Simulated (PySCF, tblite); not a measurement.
Isomers of C4H11NOSi2, one GFN2-xTB conformer each. Single-point energies are computed at PBE0/pcSseg-1 (PySCF, gas phase, no added dispersion term), electronic only.

```csv
SMILES,GFN2-xTB relative energy (kJ/mol)
CNC(=O)[SiH2]/C=C/[SiH3],248.2
O=C[C@@]1([SiH3])C[C@H]1N[SiH3],142.6
C=CCC(=O)[Si@@H](N)[SiH3],256.1
C#C[SiH2]O[Si@@H](C)NC,0.0
O=C(C/C=C\[SiH3])N[SiH3],81.6
[H]/N=C\[C@@H](O[SiH3])[C@H]1C[SiH2]1,189.9
C=CCN[SiH2]C(=O)[SiH3],271.6
```

Conformers: `[CH3:1][NH:2][C:3](=[O:4])[SiH2:5]/[CH:6]=[CH:7]/[SiH3:8]` with C1–N2–C3–O4 0°, N2–C3–Si5–C6 -122°, C3–Si5–C6–C7 -21°; `[O:1]=[CH:2][C@@:3]1([SiH3:4])[CH2:5][C@H:6]1[NH:7][SiH3:8]` with O1–C2–C3–Si4 7°, C5–C6–N7–Si8 167°; `[CH2:1]=[CH:2][CH2:3][C:4](=[O:5])[Si@@H:6]([NH2:7])[SiH3:8]` with C1–C2–C3–C4 -105°, C2–C3–C4–O5 -94°, C3–C4–Si6–N7 161°, C4–Si6–N7–H 13° and 159°; `[CH:1]#[C:2][SiH2:3][O:4][Si@@H:5]([CH3:6])[NH:7][CH3:8]` with C2–Si3–O4–Si5 52°, Si3–O4–Si5–C6 -37°, O4–Si5–N7–C8 50°; `[O:1]=[C:2]([CH2:3]/[CH:4]=[CH:5]\[SiH3:6])[NH:7][SiH3:8]` with O1–C2–C3–C4 -126°, C2–C3–C4–C5 -106°, O1–C2–N7–Si8 0°; `[H]/[N:1]=[CH:2]\[C@@H:3]([O:4][SiH3:5])[C@H:6]1[CH2:7][SiH2:8]1` with N1–C2–C3–O4 -5°, C2–C3–O4–Si5 -95°, C2–C3–C6–C7 84°; `[CH2:1]=[CH:2][CH2:3][NH:4][SiH2:5][C:6](=[O:7])[SiH3:8]` with C1–C2–C3–N4 124°, C2–C3–N4–Si5 22°, C3–N4–Si5–C6 -179°, N4–Si5–C6–O7 -175°.

Q: What does PBE0/pcSseg-1 give for the same structures?

A: 
| SMILES | PBE0/pcSseg-1 E (Eh) | PBE0/pcSseg-1 (kJ/mol) | GFN2-xTB (kJ/mol) | point group |
| --- | --- | --- | --- | --- |
| C#C[SiH2]O[Si@@H](C)NC | -867.41879 | 0.0 | 0.0 | C1 |
| O=C(C/C=C\[SiH3])N[SiH3] | -867.37437 | 116.6 | 81.6 | C1 |
| CNC(=O)[SiH2]/C=C/[SiH3] | -867.35226 | 174.7 | 248.2 | C1 |
| C=CCC(=O)[Si@@H](N)[SiH3] | -867.35150 | 176.7 | 256.1 | C1 |
| O=C[C@@]1([SiH3])C[C@H]1N[SiH3] | -867.33148 | 229.2 | 142.6 | C1 |
| [H]/N=C\[C@@H](O[SiH3])[C@H]1C[SiH2]1 | -867.31819 | 264.1 | 189.9 | C1 |
| C=CCN[SiH2]C(=O)[SiH3] | -867.31394 | 275.3 | 271.6 | C1 |

Both levels put the same isomer lowest; measured from each level's own lowest isomer, the values differ by up to 86.6 kJ/mol (O=C[C@@]1([SiH3])C[C@H]1N[SiH3]: 142.6 against 229.2). As drawn, the lowest has a C≡C bond and an Si–O bond, which the highest lacks; the highest has a C=O bond and a C=C bond outside aromatic rings, which the lowest lacks. Neighbours about 10 kJ/mol apart or less (CNC(=O)[SiH2]/C=C/[SiH3] and C=CCC(=O)[Si@@H](N)[SiH3]) can change places with a better method, another conformer or zero-point energy.

Q: Which frontier levels, dipoles and rotational constants go with these structures?

A: 
```tsv
SMILES	HOMO (eV, PBE0/pcSseg-1)	LUMO (eV)	dipole (D)	A, B, C (MHz)
C#C[SiH2]O[Si@@H](C)NC	-6.71	-0.27	1.38	2226, 841.3, 672.8
O=C(C/C=C\[SiH3])N[SiH3]	-7.47	-0.96	2.90	2410, 702.9, 604.2
CNC(=O)[SiH2]/C=C/[SiH3]	-6.92	-0.80	3.39	2506, 592.3, 520.2
C=CCC(=O)[Si@@H](N)[SiH3]	-6.79	-1.41	1.37	1535, 1204, 763.2
O=C[C@@]1([SiH3])C[C@H]1N[SiH3]	-6.76	-0.86	2.99	2050, 860.7, 810.6
[H]/N=C\[C@@H](O[SiH3])[C@H]1C[SiH2]1	-6.82	-0.27	2.77	1936, 952.9, 680.0
C=CCN[SiH2]C(=O)[SiH3]	-6.30	-1.64	3.31	2917, 617.6, 541.2
```

Q: What happens when harmonic zero-point energies from GFN2-xTB frequencies are added?

A: 
```tsv
SMILES	ZPE (kJ/mol)	electronic (kJ/mol)	with ZPE (kJ/mol)
C#C[SiH2]O[Si@@H](C)NC	362.7	0.0	0.0
O=C(C/C=C\[SiH3])N[SiH3]	349.5	116.6	103.4
CNC(=O)[SiH2]/C=C/[SiH3]	351.1	174.7	163.1
C=CCC(=O)[Si@@H](N)[SiH3]	356.1	176.7	170.1
O=C[C@@]1([SiH3])C[C@H]1N[SiH3]	349.4	229.2	215.9
[H]/N=C\[C@@H](O[SiH3])[C@H]1C[SiH2]1	357.3	264.1	258.7
C=CCN[SiH2]C(=O)[SiH3]	351.0	275.3	263.6
```

The zero-point energies span 13.3 kJ/mol. The order is unchanged.

Wall time of the runs with 19 atoms in the input: PBE0/pcSseg-1 NMR shielding in PySCF (7 runs), 33 to 90 s each. They ran on one thread of various Arm Neoverse processors. Each time covers all that its run computed. The hosts were shared with other jobs.
